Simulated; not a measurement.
B(Cl)2(Me)(OH2) (CH₅BCl₂O), SMILES ClB(Cl)C.O (of its parts, which are bonded in the computed structure), neutral, multiplicity 1.

Geometry optimised at B3LYP-D3(BJ)/def2-SVP. The structure was generated by enumeration; whether it is a known compound was not checked.

Two levels are set side by side: PBE/def2-SVPD and PBE0/def2-SVPD. Energy differences of separate SCF runs at the same geometry; the states with an electron removed or added have multiplicity 2 and 2. Differences are taken from unrounded values.

| quantity | PBE0 |
|---|---|
| vertical ionisation energy (eV) | 10.59 |
| vertical singlet–triplet gap (eV) | 7.04 |

Question: What does PBE give, and how far is it from PBE0? (The exact figures need the calculation; the answer reports its results.)

Answer: 
```json
[
 {"quantity": "vertical ionisation energy (eV)", "PBE": "10.13", "PBE minus PBE0": "-0.46"},
 {"quantity": "vertical singlet–triplet gap (eV)", "PBE": "6.39", "PBE minus PBE0": "-0.65"}
]
```
